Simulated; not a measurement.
## Worked example: AlHBr2 + C4H9 → AlHBr + C4H9Br

Gas-phase species: AlHBr2 `[Br][AlH][Br]`, singlet; C4H9 (1-butyl radical) `[CH2]CCC`, doublet; AlHBr `[AlH][Br]`, doublet; C4H9Br (1-bromobutane) `CCCCBr`, singlet. A radical takes Br: the energy is the difference in strength between the Al–Br bond broken and the C–Br bond made.

Shapes, held fixed at every level: PBE0-D4/def2-TZVP. Flexible molecules stand in one conformer, not always the lowest. Programs: an electronic-structure code. The zero-point and thermal change to 298 K, harmonic and unscaled (PBE0-D4/def2-TZVP), is +7.4 kJ/mol.

At CCSD/def2-SVP; 1 Eh = 2625.50 kJ/mol:

| species | energy (Eh) |
| --- | --- |
| AlHBr2 | -5387.296726 |
| C4H9 | -157.170900 |
| AlHBr | -2814.843437 |
| C4H9Br | -2729.574454 |

Question: Work out ΔH(298 K) of the reaction at this level.

Answer: 
1. Products less reactants: (-2814.843437) + (-2729.574454) − [(-5387.296726) + (-157.170900)] = 0.049735 Eh = +130.6 kJ/mol.
2. With the thermal change: +130.6 + (+7.4) = +138.0 kJ/mol.

Other levels give +118.4 (MP2/def2-TZVPP) to +164.1 kJ/mol (HF/def2-TZVPP). No measured value is set beside it here. Open shells run unrestricted. Relativity is left out for Br. Outer-core shells of Br are correlated, in sets that cover them unevenly. The median of the other correlated levels is +125.3 kJ/mol.

Timing: 28 timed runs behind this (inputs of 3 to 14 atoms) needed 1.9 s to 2.7 min of wall time each (median 6.8 s), on 2 to 4 threads of AMD EPYC 7R13 or Arm Neoverse V1 (where recorded), plus one NVIDIA H100 GPU for 7 of the runs. Some hosts and some GPUs were shared, so the times are rough. The program was a development build.
